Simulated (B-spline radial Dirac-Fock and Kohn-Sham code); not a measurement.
**Binding energies of Md³⁶⁺**

System: mendelevium as Md³⁶⁺, [Kr] 4d10 4f14 5s2 5p3; nuclear rms radius 5.8921 fm (A = 258).

Method: relaxed Dirac-Fock hole states (ΔSCF) with Breit and QED corrections and a finite nucleus. Computed with an atomic code on a B-spline grid. Correlation energy is missing from these numbers. Energies are counted from the vacuum level. Subshells whose hole state is unreliable or did not converge are left out.

All terms are in eV, carry their sign (relaxation lowers the binding energy) and add up to the binding energy; ⟨r⟩ is the mean radius of the orbital in the initial state.

| subshell | −ε (Koopmans) | relaxation | Breit | QED | binding energy | ⟨r⟩ (bohr) |
| --- | --- | --- | --- | --- | --- | --- |
| K (1s) | 147874.3 | -95.50 | -669.14 | -358.98 | 146750.7 | 0.012 |
| L1 (2s) | 29816.6 | -50.14 | -87.90 | -63.37 | 29615.2 | 0.049 |
| L2 (2p1/2) | 28868.7 | -57.25 | -145.56 | -8.29 | 28657.6 | 0.039 |
| L3 (2p3/2) | 22701.4 | -48.54 | -71.41 | -8.99 | 22572.4 | 0.050 |
| M1 (3s) | 8693.8 | -22.67 | -18.66 | -14.87 | 8637.6 | 0.127 |
| M2 (3p1/2) | 8259.7 | -25.07 | -30.92 | -2.40 | 8201.3 | 0.119 |
| M3 (3p3/2) | 6786.5 | -20.32 | -14.41 | -2.55 | 6749.3 | 0.139 |
| M4 (3d3/2) | 6121.0 | -24.04 | -13.49 | 0.92 | 6084.3 | 0.119 |
| M5 (3d5/2) | 5841.6 | -22.74 | -9.16 | 0.26 | 5810.0 | 0.125 |
| N1 (4s) | 3189.0 | -5.66 | -5.08 | -4.16 | 3174.1 | 0.272 |
| N3 (4p3/2) | 2570.7 | -4.37 | -3.55 | -0.66 | 2562.1 | 0.305 |
| N4 (4d3/2) | 2252.1 | -4.84 | -2.99 | 0.27 | 2244.5 | 0.298 |
| N5 (4d5/2) | 2177.6 | -4.39 | -1.86 | 0.10 | 2171.4 | 0.308 |
| N6 (4f5/2) | 1762.9 | -5.41 | -0.87 | 0.28 | 1756.9 | 0.287 |
| N7 (4f7/2) | 1742.0 | -5.15 | -0.35 | 0.21 | 1736.7 | 0.292 |
| O1 (5s) | 1505.7 | -0.66 | -1.72 | -1.35 | ? | 0.520 |
| O2,3 (5p) | 1327.5 | -0.53 | -1.66 | -0.20 | 1325.1 | 0.581 |

Question: Which binding energy belongs in the row of O1 (5s)?

Answer: 1501.9 eV, the sum of the terms in that row (to rounding).

For the deepest level, K (1s), the Breit terms make up -0.456 % of the binding energy, QED -0.245 % and orbital relaxation -0.065 %.

Spin-orbit splittings: 2p 6085.2 eV, 3p 1452.1 eV, 3d 274.4 eV, 4d 73.12 eV, 4f 20.24 eV.

Going to the tabulated ground configuration of the next ion removes an electron from O2,3 (5p), computed at 1325.1 eV. NIST lists 1290 ± 60 eV as the ionisation energy of this species (theoretical), -35.06 eV from the computed value, within the stated uncertainty.
